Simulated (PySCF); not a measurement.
**NMR parameters of Ga(SbMe3)F3**

Ga(SbMe3)F3, C3H9F3GaSb, point group C1.

Geometry:
```tsv
atom	x (Å)	y (Å)	z (Å)
Ga1	-0.007	0.145	-2.729
Sb2	0.005	-0.038	-0.055
C3	1.154	1.469	0.925
C4	-1.895	0.184	0.890
C5	0.744	-1.817	0.864
H6	1.086	1.347	2.015
H7	0.769	2.455	0.633
H8	2.201	1.385	0.604
H9	-2.328	1.149	0.592
H10	-2.560	-0.623	0.556
H11	-1.780	0.146	1.982
H12	0.149	-2.674	0.522
H13	1.792	-1.967	0.571
H14	0.672	-1.725	1.957
F15	1.710	0.053	-3.113
F16	-0.747	1.734	-2.916
F17	-0.993	-1.221	-3.238
```

GIAO calculations in PySCF 2.14 on the PBE0-D3(BJ)/def2-SVP structure: isolated species, scalar relativity only through the core potential, equivalent atoms averaged; basis pcSseg-1 (pcSseg-2 on Ga, def2-TZVP on Sb).

Problem. Give the isotropic shieldings (ppm) with B3LYP, PBE, PBE0.

Solution. 
```tsv
atoms	environment	B3LYP	PBE	PBE0
Ga1	Ga bonded to 3 F, Sb	1594	1545	1613
F15/F16/F17	fluorine bonded to Ga	341.9	317.5	350.5
C3/C4/C5	carbon bonded to Sb, 3 H	176.4	176.4	182.4
H6/H7/H8/H9/H10/H11/H12/H13/H14	hydrogen on a carbon bonded to Sb	30.41	30.23	30.29
HOMO–LUMO gap (eV)	–	7.24	5.62	7.68
```

Problem. And the chemical shifts, against references computed in the same way?

Solution. 
```csv
atoms,"nucleus, reference",B3LYP,PBE,PBE0
Ga1,"71Ga, [Ga(H2O)6]3+",205,202,204
F15/F16/F17,"19F, CFCl3",-169.9,-172.8,-173.3
C3/C4/C5,"13C, TMS",2.8,3.6,2.0
H6/H7/H8/H9/H10/H11/H12/H13/H14,"1H, TMS",0.98,0.97,0.98
```

Problem. Which part of the shielding of Ga1 depends on the functional?

Solution. Diamagnetic: B3LYP 2644, PBE 2645, PBE0 2644 ppm; paramagnetic: B3LYP -1050, PBE -1100, PBE0 -1030 ppm. The diamagnetic part, set mainly by inner electrons, hardly moves; the paramagnetic part goes with low-lying magnetically allowed excitations and carries the spread.

Sb is described by an effective core potential, so it has no shielding of its own here; spin–orbit effects on the atoms bonded to it, which can be large, are absent, and the values of these neighbours are rough. Relativistic effects, spin–orbit coupling among them, are left out; they matter for Ga and for the light atoms bonded to it. Unscaled 19F shifts against computed CFCl3 carry errors that often reach 10 to 50 ppm.

Timing: 3 timed runs behind this (inputs of 17 atoms) needed 49 to 61 s of wall time each, on one thread of Arm Neoverse V2. The hosts were shared with other jobs, which can slow a run.
